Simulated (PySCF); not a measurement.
**Polonium: a sound run and one with changed settings**

Sound run: Po [Xe] 4f14 5d10 6s2 6p4, Po⁺ [Xe] 4f14 5d10 6s2 6p3. Computed with PySCF 2.14 in def2-TZVP with the def2 core potential (60 electrons), with a scalar-relativistic core potential. The sound run starts from symmetry-adapted Hartree-Fock orbitals and uses a fine grid where one is needed.

Changed run: 14 angular points. This setting is unsound on purpose.

| species | method | sound run (hartree) | changed run (hartree) | converged |
| --- | --- | --- | --- | --- |
| Po | UHF | -236.72576 | -236.72576 | yes |
| Po | PBE0 | -237.79618 | -237.79636 | yes |
| Po | r2SCAN | -237.90121 | -237.90160 | yes |
| Po⁺ | UHF | -236.45900 | -236.45900 | yes |
| Po⁺ | PBE0 | -237.49174 | -237.49174 | yes |
| Po⁺ | r2SCAN | -237.59817 | -237.59817 | yes |

Ionisation energy of Po:

```
method  sound run (eV)  changed run (eV)
   UHF           7.259             7.259
  PBE0           8.284             8.289
r2SCAN           8.246             8.257
```

A coarse angular grid integrates products of high-l functions wrongly, so density functionals can shift, and the SCF can exploit the error; Hartree-Fock and MP2 need no grid.

For comparison, NIST gives 8.418 eV between the lowest levels.

Cost: 16 of the runs behind this (PySCF) took 0.02 to 1.1 s of wall time each (median 0.12 s), on one thread of Intel Xeon 6975P-C. The hosts were shared with other jobs, which can slow a run. Work shared with other runs, such as the integrals, isn't counted.
